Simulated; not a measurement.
Values are calculated unless marked as measured or tabulated.
Species: the neptunium ion Np52+. Configuration: [Kr] 4d5. Level of theory: Dirac Kohn-Sham, BLYP, spin-unpolarised, spherical densities, finite nucleus; open shells fill j = l - 1/2 first; Fermi nuclear charge, rms radius 5.7436 fm (a radial shooting solver on a logarithmic mesh with Libxc functionals).

Normalised radial functions P(r) = r R(r) (large component), r in bohr:

```
   r/bohr * 4s1/2 (the largest magnitude, 2.22, reaches the edge; | marks zero)
 0.001572                             |    *
 0.001999                             |     *
 0.002541                             |      *
  0.00323                             |      *
 0.004074                             |       *
 0.005179                             |       *
 0.006584                             |      *
  0.00837                             |     *
  0.01064                             |    *
  0.01342                             | *
  0.01706                           * |
  0.02169                       *     |
  0.02757                   *         |
  0.03505                 *           |
   0.0442                   *         |
  0.05618                         *   |
  0.07142                             |    *
   0.0908                             |             *
   0.1154                             |                *
   0.1467                             |        *
   0.1851                      *      |
   0.2352      *                      |
   0.2991  *                          |
   0.3802         *                   |
   0.4833                    *        |
   0.6095                          *  |
   0.7748                             *
    0.985                             *
```

4s1/2: eigenvalue -3771.9 eV, 3 radial nodes at r = 0.0152, 0.0631, 0.168 bohr, <r> = 0.291 bohr, 90 % of the charge inside 0.414 bohr.

Run time: the run behind this took 0.1 s of wall time on one thread (processor not recorded).
